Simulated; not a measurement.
The same substitution along the group B, Al, Ga.

Gas-phase electronic energies from the program, PBE0-D4/def2-TZVP geometries. CCSD(T)/CBS adds triple-zeta CCSD(T) − MP2 to the extrapolated MP2 energy (def2 sets, frozen cores). This one scheme is used for every species. Functionals use def2-TZVPP. For Ga, Ge outer-core shells are correlated without core-valence functions, which leaves a few kJ/mol of doubt a bond. Scalar relativity is left out up to krypton. Each species was taken in one conformer, which may not be the lowest.

```csv
reaction,ωB97M-V (kJ/mol),revPBE-D4 (kJ/mol)
`CBCC` + `[OH][GeH3]` → `CC[O][GeH3]` + `BC`,83,84
`C[CH2][AlH][CH3]` + `[OH][GeH3]` → `CC[O][GeH3]` + `[CH3][AlH2]`,66,64
`C[CH2][GaH][CH3]` + `[OH][GeH3]` → `CC[O][GeH3]` + `[CH3][GaH2]`,57,57
```

Q: Give the CCSD(T)/CBS values in the same order. (Estimate.)

A: The calculation gave: 83, 67, 66 kJ/mol.

Largest T1 diagnostic: 0.012, for `[CH3][GaH2]`.

Wall-clock times of runs on species here: PBE0-D4/def2-TZVP vibrational analysis (8 runs), 11 s to 2.9 min each. They ran on 2 to 4 threads of various Arm Neoverse and Intel Xeon processors (where recorded). Some shared hosts; development build.
